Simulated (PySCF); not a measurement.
Compound: [W(SCN)(CO)5]-, C6NO5SW (charge -1 and singlet state).
Geometry (PBE0-D3(BJ)/def2-SVP, Å), atoms numbered from 1 in this order:
```xyz
14
C6NO5SW angstrom
W     -0.2152   -0.2164   -0.2991
S     -0.2707   -0.2471    2.3343
C      0.8821    0.8938    2.7599
N      1.6785    1.6815    3.0967
C     -0.2067   -0.2232   -2.2794
O     -0.2040   -0.2290   -3.4416
C      1.8490   -0.2212   -0.2386
O      2.9962   -0.2324   -0.2259
C     -2.2668   -0.2066   -0.2913
O     -3.4177   -0.1996   -0.3031
C     -0.2041    1.8480   -0.2569
O     -0.2055    2.9954   -0.2555
C     -0.2184   -2.2681   -0.2761
O     -0.2162   -3.4190   -0.2801
```

Method used: TDDFT PBE0/def2-SVPD, vertical, gas phase, core orbitals frozen in the response, def2 core potentials past Kr in PySCF. Spin–orbit coupling is left out.

Transition dipole moments from the ground state, in atomic units and in the frame of the coordinates above (overall signs are arbitrary), for the states with f of 0.002 or more among the lowest 7:

```csv
state,E (eV),μx,μy,μz
S1,2.773,-0.223,0.226,-0.002
S3,3.141,-0.036,-0.038,-0.221
S4,3.266,-0.213,-0.210,-0.007
S7,3.605,0.005,0.007,0.208
```

Q: Work out the oscillator strengths.

A: f = (2/3) ΔE |μ|² with ΔE in hartree (27.2114 eV).

| state | \|μ\|² (au) | \|μ\| (D) | f |
| --- | --- | --- | --- |
| S1 | 0.101 | 0.81 | 0.007 |
| S3 | 0.051 | 0.58 | 0.004 |
| S4 | 0.090 | 0.76 | 0.007 |
| S7 | 0.043 | 0.53 | 0.004 |

No detachment energy is given for this anion; states above it aren't bound, and a finite basis only mimics them.

On one thread of an Arm Neoverse V1 (shared host), this took 3.4 min wall (grids of density and orbitals included) and 1.6 GiB of memory at its peak.
